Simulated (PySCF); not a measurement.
## (Cl2In-mu-OMe)2: computed shieldings and shifts

(Cl2In-mu-OMe)2, C2H6Cl4In2O2, point group C1.

Bonds: In1-Cl2, In1-Cl3, In1-O4, In1-O9, O4-C5, O4-In6, In6-Cl7, In6-Cl8, In6-O9, O9-C10. C5 carries H11, H12, H13; C10 carries H14, H15, H16.

GIAO calculations in PySCF 2.14.0 with density-fitted response routines on the PBE0-D3(BJ)/def2-SVP structure: isolated species, scalar relativity only through the core potential, equivalent atoms averaged; basis pcSseg-1 (def2-TZVP on In).

Q: Give the isotropic shieldings (ppm) with B3LYP, PBE0.

A: 
```
                  atoms                       environment  B3LYP   PBE0
        Cl2/Cl3/Cl7/Cl8             chlorine bonded to In    968    992
                  O4/O9          oxygen bonded to C, 2 In  282.6  294.2
                 C5/C10           carbon bonded to O, 3 H  121.2  127.1
H11/H12/H13/H14/H15/H16  hydrogen on a carbon bonded to O  27.49  27.41
     HOMO–LUMO gap (eV)                                 –   5.83   6.40
```

Q: And the chemical shifts, against references computed in the same way?

A: 
```tsv
atoms	nucleus, reference	B3LYP	PBE0
Cl2/Cl3/Cl7/Cl8	$^{35}$Cl, HCl	-37	-49
O4/O9	$^{17}$O, H2O	51.4	40.3
C5/C10	$^{13}$C, TMS	58.0	57.3
H11/H12/H13/H14/H15/H16	$^{1}$H, TMS	3.89	3.86
```

Q: Which part of the shielding of Cl2/Cl3/Cl7/Cl8 depends on the functional?

A: Diamagnetic: B3LYP 1150, PBE0 1149 ppm; paramagnetic: B3LYP -182, PBE0 -157 ppm. The diamagnetic part, set mainly by inner electrons, hardly moves; the paramagnetic part goes with low-lying magnetically allowed excitations and carries the spread.

In is described by an effective core potential, so it has no shielding of its own here; spin–orbit effects on the atoms bonded to it, which can be large, are absent, and the values of these neighbours are rough. Experimental scales use liquid or dissolved standards, which lie at an offset from isolated H2O (liquid H2O: subtract about 36 ppm).

Wall-clock times with 16 atoms in the input: B3LYP/pcSseg-1 In:def2-TZVP NMR shielding, 94 s; PBE0/pcSseg-1 In:def2-TZVP NMR shielding, 1.9 min. They ran on one thread of Arm Neoverse V1. The times give a sense of scale, and aren't a controlled comparison. The hosts were shared, so the times are rough.
